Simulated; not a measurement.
Born–Oppenheimer molecular dynamics of F₄H₅NSi (11 atoms, charge 0, multiplicity 1). It starts at the highest image of a converged band. Of that band: The profile has 2 maxima (images 3, 5) with wells between them (image 4): this band takes more than one step, which may be the mechanism or a detour left from its start path. Neighbouring images differ by up to 1.3 eV, so the band resolves the path poorly. A vibrational analysis at the climbing image gives one clearly imaginary mode, 1117i cm⁻¹: a first-order saddle point.

Theory: RKS B3LYP-D4/def2-SVP.

* ensemble: NVE (velocity Verlet)
* time step: 0.5 fs
* steps asked: 200
* starting velocities drawn for: 100 K
* seed: 11265

Frames 2.5 fs apart, positions in Å, forces in eV/Å.

Velocities at 70.0 fs (Å/ps):

```
Si 0.21 1.80 2.96
H -12.73 -36.54 22.59
F 4.60 3.58 1.11
F 1.36 3.87 -2.50
F -5.05 2.72 -4.15
H -8.88 38.71 -14.12
N -3.83 0.65 1.55
H -34.62 -32.87 40.04
F 5.44 -11.45 -2.40
H -13.93 1.66 -16.33
H -2.04 -5.91 13.41
```

```xyz
11
Properties=species:S:1:pos:R:3:forces:R:3 time_fs=70.0 energy_less_start_eV=-0.623 T=634
Si -0.743 0.991 -0.278 -0.64 -1.03 -0.08
H -2.466 -2.311 2.323 0.10 -0.53 -0.08
F -1.391 -0.211 -1.139 0.08 0.62 -0.78
F -1.698 0.827 1.010 -0.23 1.05 0.10
F -0.730 2.394 -1.098 -0.08 -1.07 0.77
H 0.992 -1.595 -0.435 0.23 -1.07 0.09
N 0.734 0.413 0.294 1.21 0.02 0.09
H -2.323 -3.069 2.227 -0.09 0.55 0.07
F 1.208 -2.525 -0.365 -0.30 1.36 -0.05
H 0.634 -0.100 1.171 0.06 0.08 0.00
H 1.676 0.797 0.211 -0.34 0.03 -0.13
11
Properties=species:S:1:pos:R:3:forces:R:3 time_fs=72.5 energy_less_start_eV=-0.448 T=486
Si -0.743 0.995 -0.271 -0.55 -0.47 -0.70
H -2.497 -2.407 2.378 -0.07 0.60 0.03
F -1.379 -0.201 -1.138 -0.04 0.42 -0.87
F -1.695 0.838 1.004 -0.49 1.00 0.46
F -0.743 2.399 -1.107 -0.03 -1.29 0.96
H 0.986 -1.566 -0.464 0.74 -3.10 0.34
N 0.727 0.415 0.298 1.02 0.23 -0.64
H -2.410 -3.145 2.328 0.08 -0.58 -0.04
F 1.221 -2.550 -0.371 -0.80 3.43 -0.27
H 0.600 -0.101 1.143 0.01 -0.49 0.91
H 1.664 0.785 0.240 0.13 0.24 -0.18
11
Properties=species:S:1:pos:R:3:forces:R:3 time_fs=75.0 energy_less_start_eV=-0.563 T=581
Si -0.745 0.997 -0.265 -0.13 -0.11 -1.03
H -2.530 -2.479 2.434 0.00 -0.15 -0.01
F -1.368 -0.190 -1.139 -0.21 0.16 -0.99
F -1.694 0.853 0.999 -0.78 0.94 0.77
F -0.755 2.400 -1.113 0.00 -1.34 1.04
H 1.016 -1.692 -0.476 -0.44 1.69 -0.19
N 0.725 0.418 0.299 0.61 -0.39 0.50
H -2.494 -3.244 2.427 0.00 0.17 0.00
F 1.231 -2.565 -0.378 0.37 -1.42 0.22
H 0.569 -0.124 1.157 0.28 0.19 -0.19
H 1.658 0.786 0.260 0.30 0.27 -0.13
11
Properties=species:S:1:pos:R:3:forces:R:3 time_fs=77.5 energy_less_start_eV=-0.530 T=553
Si -0.746 0.999 -0.262 0.17 0.10 -1.09
H -2.564 -2.558 2.490 -0.02 -0.58 0.02
F -1.357 -0.178 -1.143 -0.35 -0.09 -1.08
F -1.695 0.870 0.997 -0.93 0.87 0.93
F -0.768 2.397 -1.116 0.05 -1.26 1.04
H 1.021 -1.727 -0.499 -0.64 2.43 -0.31
N 0.725 0.419 0.302 0.92 -0.43 0.85
H -2.578 -3.336 2.526 0.02 0.59 -0.03
F 1.243 -2.584 -0.384 0.57 -2.16 0.35
H 0.553 -0.139 1.164 0.46 0.50 -0.63
H 1.667 0.802 0.271 -0.24 0.02 -0.05
11
Properties=species:S:1:pos:R:3:forces:R:3 time_fs=80.0 energy_less_start_eV=-0.479 T=513
Si -0.747 1.002 -0.260 0.27 0.10 -0.86
H -2.598 -2.663 2.547 0.04 0.57 -0.06
F -1.347 -0.167 -1.151 -0.42 -0.28 -1.11
F -1.699 0.890 0.998 -0.87 0.81 0.87
F -0.781 2.390 -1.115 0.12 -1.03 0.94
H 0.996 -1.644 -0.535 0.82 -2.98 0.53
N 0.729 0.418 0.308 0.93 0.26 -0.35
H -2.661 -3.401 2.624 -0.04 -0.56 0.06
F 1.256 -2.609 -0.390 -0.89 3.31 -0.45
H 0.564 -0.129 1.141 0.27 -0.20 0.47
H 1.663 0.820 0.280 -0.24 -0.01 -0.03
11
Properties=species:S:1:pos:R:3:forces:R:3 time_fs=82.5 energy_less_start_eV=-0.633 T=643
Si -0.748 1.004 -0.261 0.44 -0.24 -0.29
H -2.631 -2.744 2.601 -0.02 -0.10 0.01
F -1.339 -0.156 -1.163 -0.48 -0.40 -1.08
F -1.705 0.913 1.002 -0.72 0.74 0.63
F -0.793 2.379 -1.112 0.17 -0.63 0.73
H 1.012 -1.706 -0.545 0.42 -1.45 0.30
N 0.737 0.419 0.313 0.18 0.36 -0.69
H -2.746 -3.489 2.725 0.02 0.10 -0.02
F 1.266 -2.625 -0.396 -0.48 1.76 -0.23
H 0.591 -0.128 1.142 0.16 -0.36 0.70
H 1.649 0.839 0.285 0.32 0.22 -0.07
11
Properties=species:S:1:pos:R:3:forces:R:3 time_fs=85.0 energy_less_start_eV=-0.539 T=566
Si -0.748 1.007 -0.262 0.47 -0.78 0.42
H -2.664 -2.830 2.655 -0.13 -0.58 0.13
F -1.332 -0.147 -1.177 -0.50 -0.43 -0.97
F -1.714 0.938 1.007 -0.48 0.65 0.28
F -0.805 2.367 -1.106 0.21 -0.12 0.43
H 1.042 -1.819 -0.544 -1.36 4.78 -0.79
N 0.745 0.421 0.316 0.02 -0.15 0.38
H -2.829 -3.572 2.824 0.13 0.59 -0.13
F 1.276 -2.637 -0.403 1.30 -4.51 0.84
H 0.628 -0.143 1.176 0.21 0.43 -0.51
H 1.650 0.869 0.288 0.13 0.13 -0.07
11
Properties=species:S:1:pos:R:3:forces:R:3 time_fs=87.5 energy_less_start_eV=-0.695 T=696
Si -0.747 1.007 -0.263 0.21 -1.28 1.03
H -2.704 -2.940 2.716 0.14 0.50 -0.15
F -1.327 -0.139 -1.195 -0.41 -0.38 -0.76
F -1.725 0.966 1.013 -0.17 0.54 -0.11
F -0.816 2.354 -1.099 0.27 0.38 0.14
H 1.019 -1.742 -0.573 0.52 -1.62 0.37
N 0.755 0.422 0.320 0.49 0.14 0.22
H -2.907 -3.629 2.918 -0.14 -0.50 0.15
F 1.288 -2.659 -0.408 -0.57 1.93 -0.29
H 0.677 -0.137 1.186 0.06 0.42 -0.50
H 1.656 0.906 0.286 -0.39 -0.15 -0.08
11
Properties=species:S:1:pos:R:3:forces:R:3 time_fs=90.0 energy_less_start_eV=-0.619 T=633
Si -0.745 1.005 -0.261 -0.03 -1.70 1.42
H -2.738 -3.032 2.770 -0.02 -0.04 0.01
F -1.323 -0.132 -1.216 -0.30 -0.27 -0.49
F -1.736 0.995 1.020 0.12 0.40 -0.45
F -0.826 2.342 -1.091 0.33 0.78 -0.09
H 1.016 -1.725 -0.586 0.92 -2.90 0.62
N 0.765 0.424 0.324 0.18 0.79 -0.96
H -2.991 -3.706 3.018 0.02 0.04 -0.01
F 1.300 -2.676 -0.414 -0.97 3.22 -0.53
H 0.730 -0.110 1.173 -0.13 -0.33 0.62
H 1.644 0.937 0.279 -0.11 -0.01 -0.15
11
Properties=species:S:1:pos:R:3:forces:R:3 time_fs=92.5 energy_less_start_eV=-0.689 T=690
Si -0.743 0.999 -0.256 -0.17 -1.90 1.51
H -2.773 -3.124 2.825 -0.25 -0.53 0.24
F -1.320 -0.126 -1.237 -0.21 -0.15 -0.19
F -1.747 1.025 1.024 0.31 0.24 -0.66
F -0.836 2.333 -1.084 0.38 0.97 -0.20
H 1.058 -1.848 -0.569 -0.82 2.86 -0.47
N 0.777 0.429 0.325 -0.44 0.44 -0.62
H -3.073 -3.782 3.117 0.25 0.54 -0.24
F 1.308 -2.685 -0.421 0.78 -2.59 0.52
H 0.776 -0.096 1.188 -0.17 -0.13 0.29
H 1.625 0.968 0.263 0.36 0.25 -0.18
11
Properties=species:S:1:pos:R:3:forces:R:3 time_fs=95.0 energy_less_start_eV=-0.751 T=742
Si -0.742 0.989 -0.248 -0.44 -1.66 1.22
H -2.819 -3.240 2.890 0.22 0.40 -0.22
F -1.318 -0.121 -1.260 -0.10 -0.03 0.13
F -1.756 1.056 1.027 0.44 0.05 -0.77
F -0.844 2.327 -1.077 0.44 0.88 -0.15
H 1.062 -1.838 -0.573 -0.32 1.22 -0.17
N 0.787 0.436 0.323 -0.11 0.07 0.28
H -3.144 -3.833 3.206 -0.22 -0.40 0.22
F 1.319 -2.700 -0.427 0.28 -0.94 0.22
H 0.811 -0.089 1.218 -0.15 0.48 -0.70
H 1.623 1.010 0.237 -0.04 -0.07 -0.08
11
Properties=species:S:1:pos:R:3:forces:R:3 time_fs=97.5 energy_less_start_eV=-0.621 T=635
Si -0.742 0.976 -0.237 -0.72 -1.09 0.63
H -2.856 -3.340 2.946 0.00 0.01 -0.01
F -1.316 -0.116 -1.282 0.02 0.05 0.44
F -1.765 1.087 1.027 0.51 -0.15 -0.76
F -0.850 2.323 -1.071 0.53 0.56 0.05
H 1.047 -1.755 -0.586 1.00 -3.17 0.58
N 0.797 0.444 0.322 0.12 0.46 -0.27
H -3.225 -3.901 3.303 0.00 -0.01 0.01
F 1.330 -2.717 -0.432 -1.04 3.50 -0.50
H 0.838 -0.058 1.214 -0.07 0.20 -0.19
H 1.620 1.049 0.207 -0.35 -0.36 0.02
```

Of the whole run (100 fs, mean temperature of the second half 672 K): The conserved energy stayed within 0.33 meV per atom of its start (net change -0.27 meV per atom), so the integration is sound. The system heated up, since it started high on the potential surface and ran downhill. A run of 0.1 ps of so small a system gives no equilibrium averages. The orbitals stay closed-shell, which can raise the energy where a bond breaks towards radicals; this wasn't checked here.

Run time: 9.5 min on 2 threads of Arm Neoverse V1, on a shared host, peak memory 0.26 GiB.
